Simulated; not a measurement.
Program: an electronic-structure code.

The input (input.yaml):

```yaml
crystal:
  lattice:
    - [7.74, 0.0, 0.0]
    - [-3.87, 6.703037, 0.0]
    - [0.0, 0.0, 13.9]
  atoms:
    - { symbol: Sn, position: [-0.02468865, -0.01064047, 0.17086263] }
    - { symbol: Se, position: [0.32508117, 0.16369959, 0.30866636] }
    - { symbol: Se, position: [0.14187071, 0.32261422, 0.06399917] }
    - { symbol: Sn, position: [-0.02133015, 0.49115488, 0.18003356] }
    - { symbol: Se, position: [0.30877025, 0.65597921, 0.29895365] }
    - { symbol: Se, position: [0.14216537, 0.82284906, 0.06400088] }
    - { symbol: Sn, position: [0.47379628, -0.01411139, 0.17994685] }
    - { symbol: Se, position: [0.80131608, 0.16419747, 0.30828423] }
    - { symbol: Se, position: [0.64211918, 0.32264037, 0.06690715] }
    - { symbol: Sn, position: [0.47354744, 0.4907977, 0.1799864] }
    - { symbol: Se, position: [0.80072894, 0.63978077, 0.30857976] }
    - { symbol: Se, position: [0.64208285, 0.82258107, 0.06402507] }
    - { symbol: Pt, position: [0.64228164, 0.32251921, 0.39064607] }
basis:
  ecutwfc: 420.0
kpoints:
  mp_grid: { grid: [2, 2, 1] }
hamiltonian:
  xc: pbe
scf:
  occupations: { method: gaussian, width: 0.02 }
  lower_state_search: "off"
  max_iter: 56
neb:
  images: 5
  f_tol: 0.05
  initial_path: idpp
  max_iterations: 8
  final_atoms:
    - { symbol: Sn, position: [-0.02468865, -0.01064047, 0.17086263] }
    - { symbol: Se, position: [0.32508117, 0.16369959, 0.30866636] }
    - { symbol: Se, position: [0.14187071, 0.32261422, 0.06399917] }
    - { symbol: Sn, position: [-0.02133015, 0.49115488, 0.18003356] }
    - { symbol: Se, position: [0.30877025, 0.65597921, 0.29895365] }
    - { symbol: Se, position: [0.14216537, 0.82284906, 0.06400088] }
    - { symbol: Sn, position: [0.47379628, -0.01411139, 0.17994685] }
    - { symbol: Se, position: [0.80131608, 0.16419747, 0.30828423] }
    - { symbol: Se, position: [0.64211918, 0.32264037, 0.06690715] }
    - { symbol: Sn, position: [0.47354744, 0.4907977, 0.1799864] }
    - { symbol: Se, position: [0.80072894, 0.63978077, 0.30857976] }
    - { symbol: Se, position: [0.64208285, 0.82258107, 0.06402507] }
    - { symbol: Pt, position: [0.64228164, 0.32251921, 0.39064607] }
  order_check: true
```

Run as:

```bash
$ dft run input.yaml --threads 2 --pin off --max-ram 5120MiB --backend cpu --events-out ev --progress --plain --runs-dir out
```

Task: What does the program answer?

Result: The input was rejected before any iteration.

```
Error: invalid value for `neb.final_atoms`: is identical to crystal.atoms — the two endpoints must differ for a path to exist
```

The PBE path search behind this (13 atoms in its input) lasted 0.03 s of wall time on 2 threads of Intel Xeon Platinum 8259CL (Skylake/Cascade Lake). The host was shared, so the time is rough. The program was a development build.
